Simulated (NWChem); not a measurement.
Species: C4H10N, doublet; SMILES CC(C)([NH])C

```xyz
15

C     -0.5430     1.4071    -0.2780
C     -0.0373    -0.0114     0.0767
C      1.3065    -0.2820    -0.6411
C     -1.0799    -1.0667    -0.3287
N      0.1630    -0.1040     1.5172
H     -0.7582     1.4791    -1.3507
H     -1.4617     1.6393     0.2714
H      0.2078     2.1675    -0.0305
H      1.6955    -1.2708    -0.3756
H      1.1721    -0.2473    -1.7287
H      2.0583     0.4686    -0.3679
H     -0.7346    -2.0687    -0.0529
H     -2.0278    -0.8848     0.1890
H     -1.2649    -1.0475    -1.4089
H      0.8594     0.6226     1.7533
```
Atoms are numbered in this order, from 1.

Level: B3LYP/6-31G* (spherical d), spin-unrestricted (NWChem), optimised geometry, unscaled harmonic frequencies. B3LYP is NWChem's, with the RPA form of VWN correlation.

Problem. List the harmonic frequencies with IR intensities, and the thermochemistry.

Solution. 
| frequency (cm⁻¹) | IR intensity (km/mol) |
|---|---|
| 199 | 9.8 |
| 225 | 36.6 |
| 261 | 1.7 |
| 262 | 0.2 |
| 332 | 1.1 |
| 342 | 4.0 |
| 412 | 0.5 |
| 443 | 3.9 |
| 456 | 8.9 |
| 743 | 0.5 |
| 920 | 0.6 |
| 926 | 0.1 |
| 935 | 0.8 |
| 972 | 0.0 |
| 1023 | 0.1 |
| 1038 | 12.8 |
| 1160 | 32.6 |
| 1220 | 7.4 |
| 1251 | 14.4 |
| 1367 | 12.0 |
| 1415 | 2.2 |
| 1424 | 8.0 |
| 1450 | 0.6 |
| 1504 | 0.2 |
| 1515 | 0.0 |
| 1515 | 0.4 |
| 1527 | 4.6 |
| 1530 | 6.0 |
| 1546 | 10.7 |
| 3041 | 20.7 |
| 3044 | 29.0 |
| 3054 | 12.1 |
| 3107 | 0.2 |
| 3112 | 46.3 |
| 3120 | 13.2 |
| 3122 | 7.2 |
| 3126 | 48.7 |
| 3129 | 41.4 |
| 3330 | 26.5 |

```
Item                                                                                                  Value
-----------------------------------------------------------------------------------------  ----------------
zero-point energy                                                                             84.4 kcal/mol
thermal correction to the enthalpy at 298.15 K (with zero-point energy)                       89.4 kcal/mol
heat capacity Cv                                                                           25.1 cal/(mol K)
entropy at 298.15 K and 1 atm (symmetry number 1, electronic part: spin degeneracy alone)  79.1 cal/(mol K)
dipole moment                                                                                        1.85 D
```

Rigid rotor and harmonic oscillator.
